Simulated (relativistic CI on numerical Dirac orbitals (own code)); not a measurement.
Radial Dirac CI calculation of Rh¹⁰⁺.

Command:

```sh
python run_levels.py task.json out
```

Input:

```
atom Rh  Z=45  charge=10  electrons=35
nucleus A=103  rms_radius_fm=4.4945
hamiltonian dirac-coulomb  breit=on  qed=on  c_scale=1
orbitals kli  potential=per-configuration
slater_scale 1
correlation none
mixing on
grid step=0.0125 r_max=13.5
scf mixing=2.5 start=green max_iterations=93 tolerance=2e-08 node_fill=0.05
configurations
  [Ar] 3d10 4s2 4p5
  [Ar] 3d10 4s 4p6
  [Ar] 3d10 4s2 4p4 4d
  [Ar] 3d10 4s2 4p3 4d2
  [Ar] 3d10 4s 4p5 4d
end
```

Output:

```
SCF 1: [Ar] 3d10 4s2 4p5
 iter      energy (Ha)   residual   last orbital (Ha)
    1     -4696.722792   3.93e+00    -14.08678
    2     -4103.944009   2.03e+01     -3.16903
    3     -4748.023290   9.04e-01    -11.35821
    4     -4752.839039   6.67e-01     -9.87783
    5     -4753.338662   3.82e-01     -9.33860
    6     -4753.555963   1.21e-01     -8.72088
    7     -4753.583516   7.37e-03     -8.45093
    8     -4753.583824   2.13e-03     -8.41753
    9     -4753.583815   2.74e-04     -8.42533
   10     -4753.583818   1.71e-06     -8.42438
   11     -4753.583818   7.60e-07     -8.42438
   12     -4753.583818   2.62e-08     -8.42438
   13     -4753.583818   7.68e-09     -8.42438
SCF 2: [Ar] 3d10 4s 4p6
 iter      energy (Ha)   residual   last orbital (Ha)
    1     -4694.860279   3.94e+00    -14.08678
    2     -4093.762151   2.05e+01     -3.11211
    3     -4746.249486   9.22e-01    -11.36541
    4     -4751.282676   6.71e-01     -9.85955
    5     -4751.779410   3.89e-01     -9.32124
    6     -4752.019226   8.24e-02     -8.59454
    7     -4752.033876   8.37e-03     -8.41129
    8     -4752.034247   2.14e-03     -8.37453
    9     -4752.034235   9.83e-05     -8.38103
   10     -4752.034234   1.22e-05     -8.38128
   11     -4752.034234   6.49e-07     -8.38125
   12     -4752.034234   7.04e-08     -8.38125
   13     -4752.034234   6.92e-09     -8.38125
SCF 3: [Ar] 3d10 4s2 4p4 4d
 iter      energy (Ha)   residual   last orbital (Ha)
    1     -4694.221208   3.94e+00    -11.84234
    2     -4098.086685   2.04e+01     -2.47460
      ... 26 steps not shown
SCF 5: [Ar] 3d10 4s 4p5 4d
 iter      energy (Ha)   residual   last orbital (Ha)
    1     -4692.460217   3.94e+00    -11.84234
    2     -4092.678046   2.04e+01     -2.56090
    3     -4744.215565   9.20e-01     -9.26234
    4     -4749.308012   6.64e-01     -7.82356
    5     -4749.802960   3.87e-01     -7.30434
    6     -4750.006240   1.89e-01     -6.13547
    7     -4750.066555   2.22e-02     -6.52090
    8     -4750.067863   1.98e-03     -6.46454
    9     -4750.067875   1.07e-04     -6.46131
   10     -4750.067872   4.44e-05     -6.46107
   11     -4750.067872   6.96e-07     -6.46098
   12     -4750.067872   1.49e-07     -6.46098
   13     -4750.067872   4.73e-08     -6.46098
   14     -4750.067872   2.69e-10     -6.46098
orbital energies (Ha): 3s -29.4753  3p1/2 -25.9108  3p3/2 -24.9885  3d3/2 -18.7045  3d5/2 -18.5218  4s -9.7851  4p1/2 -8.6069  4p3/2 -8.4244
configuration averages (Ha): Dirac-Coulomb, Breit, QED
  4s2 4p5                      -4753.583818    3.070802    2.055027
  4s 4p6                       -4752.034234    3.071505    2.050989
  4s2 4p4 4d                   -4751.542759    3.066487    2.054891
  4s2 4p3 4d2                  -4749.447722    3.062147    2.054751
  4s 4p5 4d                    -4750.067872    3.067220    2.050836
levels: no., configuration, term, J, E (cm-1), weight
   1 4s2 4p5                2P*  3/2              0.0  0.98
   2 4s2 4p5                2P*  1/2          38484.1  0.98
   3 4s 4p6                 2S   1/2         318270.9  0.77
   4 4s2 4p4 4d             4D   5/2         416080.8  0.81
   5 4s2 4p4 4d             4D   3/2         417648.3  0.74
   6 4s2 4p4 4d             4D   7/2         418579.4  0.83
   7 4s2 4p4 4d             4D   1/2         422576.2  0.66
   8 4s2 4p4 4d             4F   9/2         436463.1  0.85
   9 4s2 4p4 4d             4F   7/2         444004.3  0.42
  10 4s2 4p4 4d             2P   1/2         451561.2  0.66
  11 4s2 4p4 4d             2D   3/2         453300.0  0.41
  12 4s2 4p4 4d             4P   1/2         456311.5  0.88
  13 4s2 4p4 4d             4F   5/2         459603.4  0.87
  14 4s2 4p4 4d             4F   3/2         462385.0  0.52
lowest total energy -4748.634971 Ha
end: converged
```

Against the reference input this run has: SCF mixing 2.5. The reference run ends at -4748.634971 Ha with Breit and QED terms. The iteration limit was 93 against 150. The change (SCF mixing 2.5) leaves the energy and the levels as they were.
